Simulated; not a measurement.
Reaction (redistribution): `C[SiH](Cl)N[SiH2]Cl` + `B[SiH2]F` → `B[SiH](C)Cl` + `F[SiH2]N[SiH2]Cl`

Gas-phase electronic energies from the program, PBE0-D4/def2-TZVP geometries. CCSD(T)/CBS is the MP2 limit (def2-TZVPP, def2-QZVPP) plus CCSD(T) − MP2 in def2-TZVPP, frozen cores. Functionals use def2-TZVPP. One conformer a species, not always the lowest.

`C[SiH](Cl)N[SiH2]Cl`:

Z-matrix (Å, degrees):
```
C
Si 1 1.851
H 1 1.092 2 111.2
H 1 1.092 2 109.8 3 119.3
H 1 1.093 2 110.6 3 -120.7
Cl 2 2.068 1 108.4 3 -59.8
N 2 1.722 1 110.4 3 61.6
H 2 1.481 1 113.5 3 -176.2
Si 7 1.711 2 129.1 1 -19.2
H 7 1.011 2 115.6 1 158.6
Cl 9 2.064 7 112.4 2 83.6
H 9 1.477 7 110.0 2 -34.1
H 9 1.479 7 109.2 2 -158.2
```

`B[SiH2]F`:

Cartesian coordinates in Å:
```
B 1.100 0.387 -0.301
Si -0.728 -0.255 0.197
F -1.822 -0.044 -0.960
H 1.373 0.879 -1.354
H 1.977 0.271 0.505
H -1.212 0.473 1.404
H -0.687 -1.711 0.509
```

`B[SiH](C)Cl`:

```xyz
10

B     1.558    0.625   -0.801
Si   -0.355    0.457   -0.244
C    -0.883   -1.103    0.623
Cl   -0.275    2.019    1.141
H     1.888    1.378   -1.667
H     2.415    0.066   -0.181
H    -1.370    0.840   -1.261
H    -0.180   -1.362    1.417
H    -1.877   -0.988    1.061
H    -0.920   -1.933   -0.088
```

`F[SiH2]N[SiH2]Cl`:

```xyz
10

F     1.657   -1.682    1.001
Si    0.368   -1.523    0.070
N    -0.501   -0.084    0.399
Si   -0.326    1.454   -0.344
Cl    0.902    2.718    0.719
H     0.841   -1.460   -1.329
H    -0.493   -2.691    0.358
H    -1.099   -0.107    1.215
H    -1.640    2.129   -0.419
H     0.290    1.244   -1.670
```

```csv
level,ΔE (kcal/mol)
B2PLYP,-1.5
r2SCAN,-1.2
PBE0,-1.5
MP2/def2-TZVPP,-1.2
SCS-MP2/def2-TZVPP,-1.3
MP2/def2-QZVPP,-1.1
MP2/CBS(def2),-1.1
CCSD/CBS(def2),-0.9
```

Q: What does CCSD(T)/CBS give? (An estimate is asked.)

A: the program gave: -1.0 kcal/mol. The listed levels differ from it by -0.5, -0.2, -0.5, -0.2, -0.3, -0.1, -0.1, 0.1 kcal/mol.

Largest T1 diagnostic among the species: 0.012.

The D4 term adds +1.3 kcal/mol with B3LYP and +0.8 kcal/mol with PBE0; it sums over pairs of atoms, weighted by their polarisabilities, and B3LYP, whose exchange is more repulsive, gets the larger term.

B3LYP here is the variant with VWN-RPA as its local correlation; programs differ in this.

CCSD(T)/CBS has its own doubt, a few kJ/mol and more with outer-core shells, so smaller differences from it don't rank the levels.

Wall times of runs on species here (7 to 13 atoms): PBE0-D4/def2-TZVPP single point (4 runs), 1.1 to 4.1 s each on 2 to 4 threads, plus one NVIDIA H100 GPU for one of the runs; MP2/def2-QZVPP single point (4 runs), 4.3 to 27 s each on 2 to 4 threads, plus one NVIDIA H100 GPU for one of the runs; CCSD(T)/def2-TZVPP single point (4 runs), 6 s to 2.1 min each on 2 to 4 threads, plus one NVIDIA H100 GPU for one of the runs; PBE0-D4/def2-TZVP vibrational analysis (3 runs), 31 s to 2.7 min each on 2 to 4 threads. They ran on various AMD EPYC, Arm Neoverse and Intel Xeon processors (where recorded). Some hosts and some GPUs were shared with other jobs. The program was a development build.
